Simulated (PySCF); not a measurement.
Ligand series L-Cu-X. Gas-phase values, no solvent. One relaxed conformer stands for each flexible species; it need not be the lowest. Multiplicities are imposed; where one is given, others were not computed. All members: neutral, multiplicity 1. Level: B3LYP-D3(BJ)/def2-TZVP // TPSS-D3(BJ)/def2-SVP (PySCF), beside PBE-D3(BJ)/def2-TZVP // TPSS-D3(BJ)/def2-SVP (PySCF) at the same geometries. B3LYP has the VWN-RPA correlation part, as in Gaussian.  Orbital energies are measured against the vacuum level.

```tsv
species	HOMO, PBE (eV)	HOMO, B3LYP-D3(BJ) (eV)
[Cu(CO)(H)]	-6.07	withheld
[Cu(H2O)(CN)]	-5.99	-7.22
[Cu(CNH)(OH)]	-5.16	-6.22
[Cu(C2H4)(CH3)]	-5.02	-5.85
[Cu(CNH)(CH3)]	-5.00	-5.79
[Cu(NH3)(F)]	-4.88	-6.18
[Cu(NH3)(H)]	-4.58	-5.55
```

Fit y = a + b·x, y being the HOMO at the first level, to the 6 complete rows by least squares, with x = the PBE value in eV. Give a, b and the rms residual, and predict the withheld value.

Means of the 6 rows: x̄ = -5.105, ȳ = -6.135 eV. Σ(x − x̄)² = 1.1308 and Σ(x − x̄)(y − ȳ) = 1.3224, so b = 1.169 and a = ȳ − b·x̄ = -0.167 eV. The rms residual is 0.174 eV. At x = -6.07 the line gives -7.26 eV, outside the range of the fitted rows. The run for [Cu(CO)(H)] gave -6.91 eV, so the line is off by 0.35 eV, more than twice the rms residual.

Codes: PySCF.
